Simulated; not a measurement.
Reactions of `CN(C)N`.

Isolated molecules relaxed with PBE0-D4/def2-TZVP; ΔE leaves out vibrations. CCSD(T)/CBS is the MP2 limit (def2-TZVPP, def2-QZVPP) plus CCSD(T) − MP2 in def2-TZVPP, frozen cores. Small cases extrapolate CCSD(T) itself. No spin–orbit coupling; open shells (•) take unrestricted orbitals. Spin–orbit coupling would lower the free atoms: a little for C. Bonds to Mg are less sure, by a few kJ/mol each and by 10 to 20 or more in all where they break to atoms, as the def2 sets lack core-valence functions. Each species was taken in one conformer, which may not be the lowest.

**Question.** Order these by ΔE at CCSD(T)/CBS, lowest first. (An estimate is asked.)
A. `CN(C)N` → `CC(N)N`
B. `CN(C)N` → 2 C• + 8 H• + 2 N•
C. `CN(C)N` → `[CH2]` (triplet) + `CNN`
D. `CN(C)N` → `CNCN`
E. `CN(C)N` + `[OH][Mg][Cl]` → `C[O][Mg][Cl]` + `CNN`
F. `CN(C)N` → `CNNC`
G. `CN(C)N` → `CCNN`

**Answer.** A (-131.7 kJ/mol), D (-87.5 kJ/mol), G (-17.1 kJ/mol), F (+16.4 kJ/mol), E (+49.1 kJ/mol), C (+425.2 kJ/mol), B (+4259.1 kJ/mol).

Largest T1 diagnostic: 0.011, for `[CH2]` (triplet).

Extrapolated directly: `CN(C)N` → 2 C• + 8 H• + 2 N•.

Wall times of runs on species here (3 to 12 atoms): PBE0-D4/def2-TZVPP single point (9 runs), 0.5 to 3.9 s each; PBE0-D4/def2-TZVP vibrational analysis (8 runs), 1.9 s to 3.5 min each. They ran on 2 to 4 threads of various AMD EPYC, Arm Neoverse and Intel Xeon processors (where recorded). Some hosts were shared with other jobs. The program was a development build.
